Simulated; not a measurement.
Consider the formal exchange of groups at a C–In bond: `CC(C)(C)[CH2][In]([Cl])[Cl]` + `F[SiH](F)F` → `CC(C)(C)C[Si](F)(F)F` + `[Cl][InH][Cl]`.

Program: an electronic-structure code. Geometries: PBE0-D4/def2-TZVP. ΔE: electronic, gas phase. CCSD(T)/CBS is the MP2 limit (def2-TZVPP, def2-QZVPP) plus CCSD(T) − MP2 in def2-TZVPP, frozen cores. DFT in def2-TZVPP. B3LYP here is the variant with VWN-RPA as its local correlation; programs differ in this. HSE06 is defined as in plane-wave codes. def2 core potentials past Kr. For In outer-core shells are correlated without core-valence functions, which leaves a few kJ/mol of doubt a bond. One conformer a species, not always the lowest.

| level | ΔE (kJ/mol) | difference from CCSD(T)/CBS |
| --- | --- | --- |
| LDA (SPW92) | -21.6 | -19.4 |
| PBE-D4 | -13.9 | -11.7 |
| revPBE-D4 | -15.2 | -13.0 |
| BLYP-D4 | -10.5 | -8.3 |
| r2SCAN-D4 | -18.0 | -15.8 |
| B97M-V | -28.2 | -26.0 |
| B3LYP-D4 | -14.6 | -12.4 |
| r2SCANh-D4 | -19.0 | -16.8 |
| r2SCAN0-D4 | -20.6 | -18.4 |
| HSE06-D4 | -17.7 | -15.5 |
| BHLYP-D4 | -18.4 | -16.2 |
| CAM-B3LYP-D4 | -20.5 | -18.3 |
| ωB97X-V | -19.7 | -17.5 |
| B2PLYP | -8.5 | -6.3 |
| PBE-QIDH | -11.7 | -9.5 |
| PBE | -14.1 | -11.9 |
| revPBE | -12.1 | -9.9 |
| BLYP | -10.1 | -7.9 |
| r2SCAN | -18.1 | -15.9 |
| B3LYP | -15.0 | -12.8 |
| r2SCANh | -19.3 | -17.1 |
| r2SCAN0 | -20.9 | -18.7 |
| HSE06 | -18.3 | -16.1 |
| BHLYP | -20.9 | -18.7 |
| CAM-B3LYP | -21.3 | -19.1 |
| LC-ωPBE | -24.8 | -22.6 |
| RPA@PBE/def2-TZVPP | -2.5 | -0.3 |
| HF/def2-SVP | -30.9 | -28.7 |
| MP2/def2-SVP | -8.3 | -6.1 |
| CCSD/def2-SVP | -15.3 | -13.1 |
| CCSD(T)/def2-SVP | -12.9 | -10.7 |
| HF/def2-TZVPP | -25.0 | -22.8 |
| MP2/def2-TZVPP | 6.5 | 8.7 |
| SCS-MP2/def2-TZVPP | 2.4 | 4.6 |
| HF/def2-QZVPP | -24.1 | -21.9 |
| MP2/def2-QZVPP | 8.2 | 10.4 |
| SCS-MP2/def2-QZVPP | 3.7 | 5.9 |
| HF/CBS(def2) | -24.0 | -21.8 |
| MP2/CBS(def2) | 8.9 | 11.1 |
| CCSD/CBS(def2) | -5.8 | -3.6 |
| CCSD(T)/CBS | -2.2 | 0 |

Largest T1 diagnostic among the species: 0.013.

In def2-TZVPP, CCSD(T) changes the Hartree–Fock value by +20.3 kJ/mol (the triples alone add +3.7 kJ/mol) and MP2 changes it by +31.5 kJ/mol. From PBE to PBE0 (25 % exact exchange), in def2-TZVPP and without D4, ΔE moves by −4.6 kJ/mol. Leaving LDA and LC-ωPBE aside and taking each functional with its dispersion term where it has one, the values spread over 19.7 kJ/mol, from B97M-V to B2PLYP. LDA lies −7.5 kJ/mol from PBE without D4.

CCSD(T)/CBS has its own doubt, a few kJ/mol and more with outer-core shells, so smaller differences from it don't rank the levels.

Wall-clock times of runs on species here (4 to 20 atoms): CCSD(T)/def2-SVP single point (4 runs), 1.1 to 6.5 s each on 2 to 4 threads, plus one NVIDIA H100 GPU for 2 of the runs; HSE06-D4/def2-TZVPP single point, 2.2 s on 2 threads; CAM-B3LYP-D4/def2-TZVPP single point (4 runs), 1.6 to 2.9 s each on 2 to 4 threads, plus one NVIDIA H100 GPU for 2 of the runs; r2SCAN-D4/def2-TZVPP single point (4 runs), 2.7 to 4.3 s each on 2 to 4 threads, plus one NVIDIA H100 GPU for 2 of the runs; B97M-V/def2-TZVPP single point (4 runs), 3.8 to 4.9 s each on 2 to 4 threads, plus one NVIDIA H100 GPU for 2 of the runs; PBE0-D4/def2-TZVP vibrational analysis (2 runs), 37 to 38 s each on 2 threads. The processor was AMD EPYC 7R13 (where recorded). Some hosts and some GPUs were shared, and the program was a development build.
